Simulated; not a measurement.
Spin states of [ZrCl2(OH)]+ ([OH][Zr+]([Cl])[Cl]). Each multiplicity (1, 3) was relaxed separately from this start (or a copy with other small noise):

```xyz
5

Zr    -0.5796     0.4897     0.3058
Cl    -1.8211    -1.1576    -0.4588
Cl    -0.4037     1.7661    -1.5272
O      1.0659    -0.2351     0.6667
H      1.7384    -0.8631     1.0135
```

Charge 1. Energies are electronic, without zero-point terms. Only these multiplicities were tried. The multiplicity alone is fixed; the spatial state is the one that the search reached.

**Question.** Give the order of the spin states from B3LYP (VWN5)/def2-TZVP with def2 ECPs (unrestricted).

**Answer.** Singlet < triplet. The singlet lies lowest; the triplet follows 77.0 kcal/mol above it.

```tsv
state	ΔE (kcal/mol)	<S²>	point group	bonding	Hessian
singlet	0.0	0.00	Cs	same bonds, pyramidal, angles summing to 331°	minimum
triplet	77.0	2.01	Cs	same bonds, pyramidal, angles summing to 328°	minimum
```

- singlet: distances Zr1–Cl2 2.287 Å, Zr1–Cl3 2.287 Å, Zr1–O4 1.855 Å; angles at Zr1 110, 110, 110°.
- triplet: distances Zr1–Cl2 2.470 Å, Zr1–Cl3 2.470 Å, Zr1–O4 1.872 Å; angles at Zr1 69, 130, 130°.

Spin–orbit coupling is left out, which matters for heavy atoms.
